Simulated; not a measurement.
Tb3+, 62 electrons, occupied as [Kr] 4d10 4f8 5s2 5p5.75 6s0.25 (fractional occupations, a model configuration). Method: scalar-relativistic Kohn-Sham, B86b exchange with PBE correlation, spin-polarised, spherical densities, finite nucleus; open shells are filled with parallel spins first (spin-orbit coupling, left out, can overturn this in heavy ions); Fermi nuclear charge, rms radius 5.06 fm; computed with a radial shooting solver on a logarithmic mesh with Libxc functionals.

Local quantities along the radius. ELF = 1/(1 + alpha^2) is the electron localisation function; alpha = (tau - tau_W)/tau_unif compares the Pauli kinetic energy density with that of the uniform gas (summed over spins); -r V(r) is the screened charge that the Kohn-Sham potential of spin up presents (atomic units); s = |grad rho|/(2 (3 pi^2)^(1/3) rho^(4/3)) is the reduced gradient. tau is taken from the large components.

r (bohr)	ELF	alpha	-r V(r)	s
0.001411	0.999	0.02491	64.53	0.7199
0.001898	0.999	0.02680	64.34	0.6447
0.002551	0.999	0.03006	64.09	0.5941
0.003458	0.999	0.03572	63.74	0.5637
0.004649	0.998	0.04519	63.30	0.5532
0.0063	0.996	0.06281	62.69	0.5615
0.00847	0.991	0.09641	61.91	0.5892
0.01139	0.972	0.1685	60.90	0.6369
0.01543	0.893	0.3457	59.57	0.6978
0.02075	0.640	0.7508	57.94	0.7214
0.0279	0.358	1.338	55.89	0.5941
0.03781	0.385	1.263	53.32	0.3459
0.05083	0.642	0.7472	50.35	0.2871
0.06834	0.742	0.5902	46.80	0.3949
0.09262	0.526	0.9498	42.56	0.4944
0.1245	0.344	1.382	37.93	0.3187
0.1688	0.629	0.7687	32.91	0.2340
0.2269	0.725	0.6163	27.82	0.4503
0.3051	0.308	1.500	22.71	0.5763
0.4135	0.431	1.149	17.77	0.1633
0.5559	0.728	0.6113	13.32	0.3361
0.7474	0.526	0.9497	9.658	0.5900
1.013	0.337	1.403	7.004	0.5571
1.362	0.582	0.8472	5.368	0.5976
1.831	0.576	0.8573	4.341	1.073
2.481	0.169	2.219	3.756	2.120
3.336	0.043	4.727	3.501	3.429
4.521	0.166	2.237	3.371	6.288
6.079	0.428	1.157	3.237	19.53

On this mesh the ELF has minima near r = 0.032, 0.12, 0.36, 1.0, 3.3 bohr, which separate the shells, and maxima near 0.068 (0.74), 0.19 (0.73), 0.56 (0.73), 1.6 (0.64).

Time and hardware: the run behind this took 0.32 s of wall time on one thread (processor not recorded).
